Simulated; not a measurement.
Reactions of C$_{2}$H$_{6}$GaIn (`C=[C]([GaH2])[InH2]`).

Computed with an electronic-structure code on PBE0-D4/def2-TZVP structures; ΔE is electronic, products minus reactants. CCSD(T)/CBS adds triple-zeta CCSD(T) − MP2 to the extrapolated MP2 energy (def2 sets, frozen cores). This one scheme is used for every species, atoms too. No spin–orbit coupling; open shells (•) take unrestricted orbitals. Spin–orbit coupling would lower the free atoms: a little for C; clearly for Ga; strongly for In. Elements past krypton have def2 core potentials. For Ga, In outer-core shells are correlated without core-valence functions, so the limit isn't a true one: a few kJ/mol of doubt a bond, and 10 to 20 or more in all where bonds break to atoms. Scalar relativity is left out up to krypton. One conformer a species, not always the lowest.

Task: Order these by ΔE at CCSD(T)/CBS, lowest first. (An estimate is asked.)
A. `C=[C]([GaH2])[InH2]` + H₂ → `C=[CH][GaH2]` + `[InH3]`
B. `C=[C]([GaH2])[InH2]` + `N=C=O` → `O=C=[N][InH2]` + `C=[CH][GaH2]`
C. `C=[C]([GaH2])[InH2]` + H–F → `[F][InH2]` + `C=[CH][GaH2]`
D. `C=[C]([GaH2])[InH2]` + H₂ → `C=[CH][InH2]` + `[GaH3]`
E. `C=[C]([GaH2])[InH2]` + `N=CO` → `N=[C](O)[GaH2]` + `C=[CH][InH2]`
F. `C=[C]([GaH2])[InH2]` + `[SiH3]N[SiH3]` → `[SiH3][N]([SiH3])[InH2]` + `C=[CH][GaH2]`
G. `C=[C]([GaH2])[InH2]` → 2 C• + Ga• + 6 H• + In•
H. `C=[C]([GaH2])[InH2]` + `CC(C)(C)N` → `CC(C)(C)[NH][InH2]` + `C=[CH][GaH2]`

Result: B (-93.8 kJ/mol), C (-85.3 kJ/mol), F (-60.2 kJ/mol), H (-38.7 kJ/mol), A (-22.9 kJ/mol), D (-8.9 kJ/mol), E (+15.8 kJ/mol), G (+2969.5 kJ/mol).

Largest T1 diagnostic: 0.018, for `N=C=O`.

Wall-clock times of runs on species here (2 to 18 atoms): PBE0-D4/def2-TZVP relaxation (16 runs), 0.15 s to 1.7 min each on 2 to 4 threads, plus one NVIDIA H100 GPU for one of the runs; PBE0-D4/def2-TZVP vibrational analysis (15 runs), 0.15 s to 6.4 min each on 2 to 4 threads. They ran on various Arm Neoverse and Intel Xeon processors (where recorded). Some hosts and some GPUs were shared, so the times are rough. The program was a development build.
